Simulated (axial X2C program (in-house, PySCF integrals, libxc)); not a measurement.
# Outer orbitals of FrO at 2.340 Å, HF

Calculated with an in-house relativistic program for diatomic molecules. Spin-free means the one-electron spin-free X2C Hamiltonian; two-component (2c) means X2C with spin–orbit coupling and atomic mean-field two-electron Coulomb and Gaunt terms, so the difference of the two also holds small scalar two-electron terms. Basis: Fr dyall-cv3z [16s18p12d6f1g], O dyall-av3z [7s6p3d2f] (cores contracted in-house); Gaussian nuclei, density fitting, unrestricted open shells. Masses: Fr 223.020 u, O 15.995 u.

The distance is close to the 2c PBE0 minimum; the highest filled and lowest empty levels are listed.

Spin-free orbitals, state M_S = 1/2, Λ = 0 (beyond evenly filled blocks: σα) (Löwdin shares):

```json
{"symmetry": "σα", "occupied": "yes", "ε (eV)": "-31.51", "atomic character": "83% O s, 6% Fr p, 5% Fr s"}
{"symmetry": "σβ", "occupied": "yes", "ε (eV)": "-27.02", "atomic character": "83% O s, 8% Fr p, 5% Fr d"}
{"symmetry": "σα", "occupied": "yes", "ε (eV)": "-17.04", "atomic character": "59% Fr p, 36% O p, 3% O s"}
{"symmetry": "π-α", "occupied": "yes", "ε (eV)": "-16.22", "atomic character": "96% Fr p, 2% O p"}
{"symmetry": "π+α", "occupied": "yes", "ε (eV)": "-16.22", "atomic character": "96% Fr p, 2% O p"}
{"symmetry": "π-β", "occupied": "yes", "ε (eV)": "-16.16", "atomic character": "97% Fr p, 2% O p"}
{"symmetry": "π+β", "occupied": "yes", "ε (eV)": "-16.16", "atomic character": "97% Fr p, 2% O p"}
{"symmetry": "σβ", "occupied": "yes", "ε (eV)": "-15.32", "atomic character": "83% Fr p, 6% O p, 4% O s"}
{"symmetry": "σα", "occupied": "yes", "ε (eV)": "-11.46", "atomic character": "60% O p, 29% Fr p, 6% Fr d"}
{"symmetry": "π+α", "occupied": "yes", "ε (eV)": "-10.36", "atomic character": "92% O p, 4% Fr d, 2% Fr p"}
{"symmetry": "π-α", "occupied": "yes", "ε (eV)": "-10.36", "atomic character": "92% O p, 4% Fr d, 2% Fr p"}
{"symmetry": "π-β", "occupied": "yes", "ε (eV)": "-8.88", "atomic character": "91% O p, 5% Fr d, 2% Fr f"}
{"symmetry": "π+β", "occupied": "yes", "ε (eV)": "-8.88", "atomic character": "91% O p, 5% Fr d, 2% Fr f"}
{"symmetry": "σβ", "occupied": "no", "ε (eV)": "-0.04", "atomic character": "68% Fr s, 32% Fr p"}
{"symmetry": "σα", "occupied": "no", "ε (eV)": "-0.03", "atomic character": "69% Fr s, 31% Fr p"}
{"symmetry": "π-α", "occupied": "no", "ε (eV)": "0.34", "atomic character": "100% Fr p"}
{"symmetry": "π+α", "occupied": "no", "ε (eV)": "0.34", "atomic character": "100% Fr p"}
{"symmetry": "π+β", "occupied": "no", "ε (eV)": "0.34", "atomic character": "100% Fr p"}
{"symmetry": "π-β", "occupied": "no", "ε (eV)": "0.34", "atomic character": "100% Fr p"}
```

Spinors with spin–orbit coupling (state Ω = 1/2):

```tsv
ω	occupied	ε (eV)	atomic character	λ mixture
1/2	yes	-31.54	83% O s, 6% Fr p, 5% Fr s	100% σ
-1/2	yes	-27.10	83% O s, 8% Fr p, 4% Fr d	100% σ
1/2	yes	-19.84	90% Fr p, 7% O p	62% π, 38% σ
-1/2	yes	-19.59	94% Fr p, 2% O p	73% π, 27% σ
1/2	yes	-15.77	58% Fr p, 39% O p	68% σ, 32% π
3/2	yes	-14.77	94% Fr p, 4% O p	100% π
-3/2	yes	-14.70	96% Fr p, 3% O p	100% π
-1/2	yes	-14.10	86% Fr p, 6% O p, 3% O s	73% σ, 27% π
1/2	yes	-11.24	52% O p, 36% Fr p, 6% Fr d	94% σ, 6% π
-1/2	yes	-10.43	93% O p, 4% Fr d	99% π, 1% σ
3/2	yes	-10.33	91% O p, 4% Fr d, 4% Fr p	100% π
1/2	yes	-8.96	91% O p, 5% Fr d, 2% Fr f	100% π
-3/2	yes	-8.89	90% O p, 5% Fr d, 2% Fr p	100% π
-1/2	no	-0.04	68% Fr s, 31% Fr p	100% σ
1/2	no	-0.03	69% Fr s, 30% Fr p	100% σ
-1/2	no	0.33	100% Fr p	100% π
1/2	no	0.33	100% Fr p	100% π
3/2	no	0.34	100% Fr p	100% π
-3/2	no	0.34	100% Fr p	100% π
```

Mulliken charges and populations of the two-component result (they depend on the basis, above all on diffuse functions):

Fr 0.90 e (s 11.99 p 29.97 d 30.11 f 14.03), O -0.90 e (s 4.00 p 4.90). ⟨Lz⟩ = 0.00 ħ and ⟨Sz⟩ = 0.50 ħ (0.01 and 0.48 on the two atoms), which add up to Ω.

Occupations by symmetry block were frozen at the best pattern of an incomplete PBE0 search. PBE0 can misorder states that lie within some tenths of an eV, so this need not be the ground state of the molecule. The nearest other spin-free determinant of the search, M_S = 1/2, Λ = 1, lies 0.45 eV up at the distance of the search.

Cost: 3 timed runs behind this (inputs of 2 atoms) needed 3.8 to 69 s of wall time each, on one thread of Arm Neoverse V1. The hosts were shared with other jobs.
